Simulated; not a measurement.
Results of a calculation; reference values are marked as such.
Species: Rn29+. Configuration: [Kr] 4d10 4f11.

Code: a radial shooting solver on a logarithmic mesh with Libxc functionals. Model: non-relativistic Kohn-Sham, r2SCAN, spin-polarised, spherical densities, point nucleus; open shells are filled with parallel spins first (spin-orbit coupling, left out, can overturn this in heavy ions); meta-GGA in the generalised Kohn-Sham scheme; relativity is left out, which matters for an element this heavy.

Energy parts (hartree):
total: -21483.5144
kinetic: 21480.0372
electron-nucleus: -49164.4845
Hartree: 6558.8677
exchange-correlation: -357.9348

Orbitals (lengths in bohr, moments of r in powers of bohr):
orbital  occ.  eigenvalue (hartree)  <1/r>      <r^2>
1s down     1             -3242.821  85.44  0.0004136
1s up       1             -3242.821  85.44  0.0004136
2s up       1             -580.8017  20.21   0.006383
2s down     1             -580.7956  20.21   0.006383
2p up       3             -561.3739  20.24   0.004698
2p down     3             -561.3697  20.24   0.004697
3s up       1             -165.9606  7.928    0.03872
3s down     1             -165.7315  7.935    0.03867
3p up       3             -156.6442  7.879    0.03547
3p down     3             -156.4396  7.885    0.03542
3d up       5             -139.3044  7.811    0.02705
3d down     5             -139.1629  7.817    0.02700
4s up       1             -61.63977  3.628     0.1705
4s down     1             -61.43008  3.620     0.1709
4p up       3             -57.39799  3.552     0.1712
4p down     3             -57.18318  3.544     0.1717
4d up       5             -49.58304  3.409     0.1695
4d down     5             -49.35369  3.401     0.1701
4f up       7             -39.03933  3.190     0.1559
4f down     4             -38.77096  3.183     0.1569

The highest occupied level is 4f down at -1055.0 eV. The electron density at the nucleus is 4.575e+05 e/bohr^3. The density falls to 0.001 e/bohr^3 at r = 1.18 bohr. Virial ratio -V/T = 2.00016. Spin moment in Bohr magnetons: 3. Summed over all electrons, <r^2> = 5.389 bohr^2, which gives a Langevin (diamagnetic) susceptibility term of -4.27 x 10^-6 cm^3/mol.

Time and hardware: the calculation behind this took 0.17 s of wall time on one thread (processor not recorded).
